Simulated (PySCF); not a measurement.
Ranking problems on computed properties.

Each SMILES stands for a single optimised conformer of the isolated species, non-relativistic unless stated; the electronic structure was computed with PySCF and density fitting.

The conformers computed, where there is a choice (atom-mapped SMILES and torsion angles):
- `[CH:1]#[C:2][c:3]1[o:4][c:5]([C:6](=[O:7])[F:8])[cH:9][c:10]1[CH3:11]`: O4–C5–C6–O7 0°
- `[O:1]=[C:2]([OH:3])[c:4]1[c:5]([F:6])[cH:7][cH:8][c:9]2[c:10]1[CH2:11]2`: O1–C2–C4–C5 180°, H–O3–C2–O1 0°
- `[CH3:1][CH2:2][P:3]([CH3:4])([CH3:5])([CH3:6])[CH2:7][CH3:8]`: C1–C2–P3–C4 -88°, C2–P3–C7–C8 -174°
- `[CH:1]#[C:2][c:3]1[p:4][c:5]([CH:6]([CH3:7])[CH3:8])[cH:9][s:10]1`: P4–C5–C6–C7 -118°
- `[O:1]=[CH:2]/[C:3]([F:4])=[CH:5]\[CH:6][OH:7]`: O1–C2–C3–F4 180°, C3–C5–C6–O7 180°, H–O7–C6–C5 0°
- `[CH:1]#[C:2][CH2:3][P:4]([CH3:5])[c:6]1[cH:7][cH:8][cH:9][s:10]1`: C2–C3–P4–C5 72°, C3–P4–C6–C7 131°
- `[CH2:1]=[CH:2][P@H+:3]([CH3:4])[CH2:5][CH2:6][CH2:7][CH3:8]`: C1–C2–P3–C4 -121°, C2–P3–C5–C6 174°, P3–C5–C6–C7 56°, C5–C6–C7–C8 174°
- `[CH3:1][c:2]1[cH:3][cH:4][c:5]([S:6](=[O:7])(=[O:8])[Cl:9])[c:10]([F:11])[cH:12]1`: C4–C5–S6–O7 -2°

The conformers of `C=CC[PH2+]CCCC` and `C[PH+]1CCCCCC1` aren't listed.

Problem. Rank by HOMO–LUMO gap, highest first (PBE0/pcSseg-1 at GFN2-xTB geometries).
A. `O=C(O)c1c(F)ccc2c1C2`
B. `CCP(C)(C)(C)CC`
C. `O=C(c1oc(C#C)c(C)c1)F`
D. `C=CC[PH2+]CCCC`
E. `C#Cc1pc(C(C)C)cs1`

Solution. D (7.37 eV), B (6.61 eV), A (5.43 eV), C (4.83 eV), E (4.65 eV).

Problem. Give the two extremes of that set in kcal/mol.

Solution. `C#Cc1pc(C(C)C)cs1`: 107 kcal/mol; `C=CC[PH2+]CCCC`: 170 kcal/mol.

Problem. Rank by smallest rotational constant, lowest first (GFN2-xTB).
A. `CCP(C)(C)(C)CC`
B. `CC1=CC(F)=C(S(=O)(=O)Cl)C=C1`
C. `O=C/C(F)=C\[CH]O` [radical]
D. `C=C[P@H+](C)CCCC`
E. `C#CCP(C)c1cccs1`

Solution. B (0.432 GHz), E (0.533 GHz), D (0.717 GHz), A (1.111 GHz), C (1.261 GHz).

Problem. Rank by dipole moment, highest first (PBE0/pcSseg-1 at GFN2-xTB geometries).
A. `C#Cc1oc(C(=O)F)cc1C`
B. `C#CCP(C)C1=CC=CS1`
C. `O=C(O)C1=C(F)C=CC2=C1C2`
D. `c1cc(cc(c1S(Cl)(=O)=O)F)C`

Solution. D (6.46 D), A (5.34 D), C (1.86 D), B (1.34 D).

Problem. Give the two extremes of that set in atomic units.

Solution. `C#CCP(C)c1cccs1`: 0.53 au; `Cc1ccc(S(=O)(=O)Cl)c(F)c1`: 2.54 au.

Problem. Rank by HOMO energy, highest first (PBE0/pcSseg-1 at GFN2-xTB geometries).
A. `C#CCP(C)c1cccs1`
B. `Cc1ccc(S(=O)(=O)Cl)c(F)c1`
C. `C=CC[PH2+]CCCC`
D. `C[PH+]1CCCCCC1`
E. `C=C[P@H+](C)CCCC`

Solution. A (-7.00 eV), B (-8.06 eV), C (-11.81 eV), E (-12.84 eV), D (-13.03 eV).

Cost: 10 timed runs behind this (inputs of 11 to 27 atoms) took 47 s to 2.9 min of wall time each (median 68 s), on one thread of various Arm Neoverse and Intel Xeon processors (where recorded). Some hosts were shared, so the times are rough.
